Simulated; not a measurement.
Values are calculated unless marked as measured or tabulated.
Species: Mg II. Configuration: [He] 2s1.5 2p6 3s1 4f0.5 (fractional occupations, a model configuration). Level of theory: non-relativistic Kohn-Sham, exchange-only LDA, spin-polarised, spherical densities, point nucleus; open shells are filled with parallel spins first (a radial shooting solver on a logarithmic mesh with Libxc functionals).

Unscreened Slater integrals over Kohn-Sham orbitals (eV). They are taken over the spin-up orbitals. Empty in this configuration: 3p.

integral,value
"F0(4f,4f)",2.3096
"F2(4f,4f)",1.2956
"F4(4f,4f)",0.86760
"F6(4f,4f)",0.64291
"F0(4f,3s)",2.8742
"G3(4f,3s)",0.053569
"F0(4f,2p)",2.8787
"F2(4f,2p)",0.029211
"G2(4f,2p)",0.00025384
"G4(4f,2p)",0.00016153
"F0(4f,2s)",2.8787
"G3(4f,2s)",0.00012512
"F0(4f,3p)",2.8683
"F2(4f,3p)",0.46310
"G2(4f,3p)",0.13615
"G4(4f,3p)",0.088375
"F0(3s,3s)",9.7341
"F0(3s,2p)",12.892
"G1(3s,2p)",0.91427
"F0(3s,2s)",12.844
"G0(3s,2s)",0.71697
"F0(3s,3p)",8.8730
"G1(3s,3p)",5.8225
"F0(2p,2p)",37.491
"F2(2p,2p)",17.014
"F0(2p,2s)",36.400
"G1(2p,2s)",21.817
"F0(2p,3p)",11.152
"F2(2p,3p)",1.6924
"G0(2p,3p)",0.72953
"G2(2p,3p)",0.68890
"F0(2s,2s)",35.758
"F0(2s,3p)",11.087
"G1(2s,3p)",0.58077
"F0(3p,3p)",8.2197
"F2(3p,3p)",4.2238

Derived for the open shells (J is the average intra-shell exchange parameter used in DFT+U). 4f: F4/F2 = 0.670, F6/F2 = 0.496, J = (286 F2 + 195 F4 + 250 F6)/6435 = 0.1088 eV.

The run behind this needed 0.1 s of wall time on one thread of Arm Neoverse V2. The host was shared, so the time is rough.
